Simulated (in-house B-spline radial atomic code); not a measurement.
Inner levels of meitnerium as electrons are removed. A shift is the extra binding of the orbital against the neutral atom ([Rn] 5f14 6d7 7s2). Computed with a B-spline radial code for spherical atoms: non-relativistic Hartree-Fock, average of the configuration, point nuclei.

This level leaves out relativity, spin-orbit splitting included, which matters for heavy ions.

```tsv
ion	configuration	shift of 3d (eV)	shift of 1s (eV)	shift of 2p (eV)	radius of 3d (bohr)	radius of 1s (bohr)	radius of 2p (bohr)	Σ<r²> (bohr²)	change of density at nucleus (bohr⁻³)
Mt71+	[Kr] 4d2	4349.41	4546.85	4520.23	0.11267	0.013857	0.048453	1.0892	902.92
Mt72+	[Kr] 4d1	4467.98	4681.94	4651.51	0.11255	0.013857	0.048444	1.0146	1048.4
Mt73+	[Ar] 3d10 4s2 4p6	4587.39	4818.17	4783.83	0.11243	0.013857	0.048435	0.94117	1195.63
Mt74+	[Ar] 3d10 4s2 4p5	?	?	?	?	?	?	?	?
Mt75+	[Ar] 3d10 4s2 4p4	4817.15	5093.42	5038.06	0.11221	0.013856	0.048419	0.78376	1503.98
Mt76+	[Ar] 3d10 4s2 4p3	4932.99	5232.5	5166.39	0.1121	0.013856	0.04841	0.70649	1660.52
Mt77+	[Ar] 3d10 4s2 4p2	5049.47	5372.56	5295.53	0.112	0.013856	0.048402	0.63016	1818.62
Mt78+	[Ar] 3d10 4s2 4p1	5166.59	5513.59	5425.48	0.11189	0.013855	0.048393	0.55475	1978.31
Mt79+	[Ar] 3d10 4s2	5284.35	5655.59	5556.25	0.11178	0.013855	0.048384	0.48025	2139.56
Mt80+	[Ar] 3d10 4s1	5400.07	5791.4	5683.22	0.11167	0.013855	0.048376	0.40374	-2108.32
Mt81+	[Ar] 3d10	5516.36	5928.05	5810.91	0.11157	0.013854	0.048367	0.32808	-6418.3
Mt82+	[Ar] 3d9	5723.79	6194.24	6064.55	0.11105	0.013854	0.048332	0.31127	-6111.03
Mt83+	[Ar] 3d8	?	?	?	?	?	?	?	?
Mt84+	[Ar] 3d7	6143.06	6733.49	6577.69	0.11003	0.013854	0.048261	0.27857	-5485.72
Mt85+	[Ar] 3d6	6354.89	7006.55	6837.18	0.10952	0.013854	0.048225	0.26267	-5167.68
Mt86+	[Ar] 3d5	?	?	?	?	?	?	?	?
Mt87+	[Ar] 3d4	6782.93	7559.55	7361.98	0.10853	0.013854	0.04815	0.23174	-4520.81
Mt88+	[Ar] 3d3	6999.15	7839.48	7627.28	0.10804	0.013854	0.048112	0.21669	-4191.97
Mt89+	[Ar] 3d2	7216.82	8121.7	7894.5	0.10756	0.013854	0.048073	0.20191	-3859.54
```

Task: Fill in the row of Mt74+.

Result: shift of 3d (eV): 4701.95; shift of 1s (eV): 4955.31; shift of 2p (eV): 4910.54; radius of 3d (bohr): 0.11232; radius of 1s (bohr): 0.013857; radius of 2p (bohr): 0.048428; Σ<r²> (bohr²): 0.86198; change of density at nucleus (bohr⁻³): 1349.02.

Task: Fill in the row of Mt83+.

Result: shift of 3d (eV): 5932.69; shift of 1s (eV): 6462.72; shift of 2p (eV): 6320.14; radius of 3d (bohr): 0.11054; radius of 1s (bohr): 0.013854; radius of 2p (bohr): 0.048297; Σ<r²> (bohr²): 0.29477; change of density at nucleus (bohr⁻³): -5800.17.

Task: Fill in the row of Mt86+.

Result: shift of 3d (eV): 6568.18; shift of 1s (eV): 7281.9; shift of 2p (eV): 7098.61; radius of 3d (bohr): 0.10902; radius of 1s (bohr): 0.013854; radius of 2p (bohr): 0.048187; Σ<r²> (bohr²): 0.24706; change of density at nucleus (bohr⁻³): -4846.05.

Cost: 20 timed runs behind this needed 0.03 to 0.13 s of wall time each (median 0.05 s), on one thread (processor not recorded).
